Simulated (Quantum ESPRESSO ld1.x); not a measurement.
Results of a calculation; reference values are marked as such.
All-electron atom: Rn LVII in [Ar] 3d10 4s2. Level of theory: scalar-relativistic Kohn-Sham, LDA (Slater exchange, Perdew-Wang correlation), spin-polarised, spherical densities, point nucleus (ld1.x of Quantum ESPRESSO 7.5).

Normalised radial functions P(r) = r R(r), r in bohr:

```
   r/bohr * 3s, o 4s (the largest magnitude, 2.74, reaches the edge; | marks zero, & curves that meet)
0.0009356                             |  o*
  0.00118                             |  o *
   0.0015                             |   o *
 0.001892                             |   o  *
 0.002405                             |    o  *
 0.003033                             |    o   *
 0.003855                             |     o   *
 0.004862                             |     o   *
 0.006181                             |     o    *
 0.007794                             |     o   *
 0.009909                             |    o   *
   0.0125                             |  o  *
  0.01589                             |o*
  0.02003                          *o |
  0.02547                    *   o    |
  0.03212               *     o       |
  0.04083             *      o        |
  0.05149              *      o       |
  0.06546                      *    o |
  0.08255                             |    &
   0.1049                             |           o      *
   0.1323                             |            o             *
   0.1682                             |    o                     *
   0.2122                     o       |                   *
   0.2697          o                  |         *
   0.3402        o                    |   *
   0.4324               o             |*
   0.5453                       o     *
   0.6933                            o*
   0.8743                             &
```

3s: eigenvalue -7453.1 eV, 2 radial nodes at r = 0.0176, 0.0752 bohr, <r> = 0.160 bohr, 90 % of the charge inside 0.234 bohr. 4s: eigenvalue -3687.6 eV, 3 radial nodes at r = 0.0173, 0.0706, 0.186 bohr, <r> = 0.315 bohr, 90 % of the charge inside 0.445 bohr.

The run behind this needed 0.7 s on one thread (processor not recorded).
